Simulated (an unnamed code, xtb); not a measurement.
C7H5NS: which of two isomers lies lower

Structure I is `N#Cc1ccc(S)cc1`, a singlet and structure II is `N#C/C=C/c1cccs1`, a singlet. Both are isolated molecules in the gas phase, relaxed with PBE0-D3(BJ)/def2-SVP; the shapes shown needn't be the lowest conformers.

I (Å):

```xyz
14

C    -0.6904   -1.0878   -0.7497
C    -0.6343    0.2743   -0.3173
C    -0.4377    0.5806    1.0371
C    -0.3832    1.9020    1.4569
C    -0.5240    2.9461    0.5322
C    -0.7206    2.6394   -0.8228
C    -0.7752    1.3196   -1.2433
N    -0.7359   -2.1926   -1.0998
S    -0.4669    4.6445    0.9834
H    -0.3273   -0.2273    1.7626
H    -0.2294    2.1226    2.5155
H    -0.2733    4.4504    2.3041
H    -0.8317    3.4444   -1.5529
H    -0.9285    1.0884   -2.2989
```

II (Å):

```xyz
14

C     1.6125   -1.9033    0.9591
C     0.2737   -1.5169    0.6841
C    -0.2623   -0.3707    1.1598
C    -1.6027    0.1036    0.9355
C    -2.1467    1.2788    1.4209
C    -3.4929    1.4740    1.0281
C    -3.9604    0.4459    0.2482
N     2.7053   -2.2315    1.1756
S    -2.7722   -0.7607   -0.0111
H    -0.3110   -2.2008    0.0597
H     0.3613    0.2814    1.7795
H    -1.5788    1.9727    2.0426
H    -4.0965    2.3379    1.3076
H    -4.9512    0.3343   -0.1911
```

Quicker runs give these differences E(II) − E(I): GFN2-xTB +0.725 eV; HF/STO-3G +1.003 eV (at GFN2-xTB geometries); r2SCAN-D4/def2-SVP +0.741 eV (at GFN2-xTB geometries).

Estimate E(II) − E(I) at the level CCSD(T)/def2-SVP + ΔMP2/def2-TZVPP.

Calculated at CCSD(T)/def2-SVP + ΔMP2/def2-TZVPP: E(II) − E(I) = +0.639 eV, so structure I lies lower.

Level by level:

| level | geometry | E(II) − E(I) (eV) | departure from the last row (eV) | job, with rough time for the two |
| --- | --- | --- | --- | --- |
| GFN2-xTB | GFN2-xTB | +0.725 | +0.086 | optimisation |
| HF/STO-3G | GFN2-xTB | +1.003 | +0.364 | single point, 0.5 s |
| r2SCAN-D4/def2-SVP | GFN2-xTB | +0.741 | +0.102 | single point, 4.5 s |
| PBE0-D3(BJ)/def2-SVP | PBE0-D3(BJ)/def2-SVP | +0.789 | +0.150 | optimisation, 32 s |
| HF/def2-SVP | PBE0-D3(BJ)/def2-SVP | +1.018 | +0.380 | part of the CCSD(T) run |
| MP2/def2-SVP | PBE0-D3(BJ)/def2-SVP | +0.804 | +0.165 | part of the CCSD(T) run |
| CCSD(T)/def2-SVP | PBE0-D3(BJ)/def2-SVP | +0.781 | +0.142 | single point |
| CCSD(T)/def2-SVP + ΔMP2/def2-TZVPP | PBE0-D3(BJ)/def2-SVP | +0.639 |  | single point, 2.1 min |

As drawn, II has 1 C–C, 1 C=C, 2 C∷S, 1 C–H in place of 3 C∷C, 1 C–S, 1 S–H (∷ is an aromatic bond). Structure I has a 6-membered ring (with an aromatic ring), II a 5-membered ring (with an aromatic ring).

None of the levels shown reverses the order. The largest departure from CCSD(T)/def2-SVP + ΔMP2/def2-TZVPP is that of HF/def2-SVP, 0.380 eV. The last row adds to CCSD(T) the change of the MP2 difference between the two basis sets, here −0.142 eV, a large step that makes the value less sure.

With thermal terms from frequencies at re-optimised GFN2-xTB minima (ideal gas, soft modes damped towards free rotors, one conformer each, 298.15 K, 1 atm): on the last row, ΔE + ΔZPE = +0.670, ΔH = +0.674, ΔG = +0.653 eV.

The correlated steps freeze 13 core orbitals. Programs: unnamed code, xtb 6.7.1; the last row on 4 threads of Arm Neoverse V1 on a shared host.
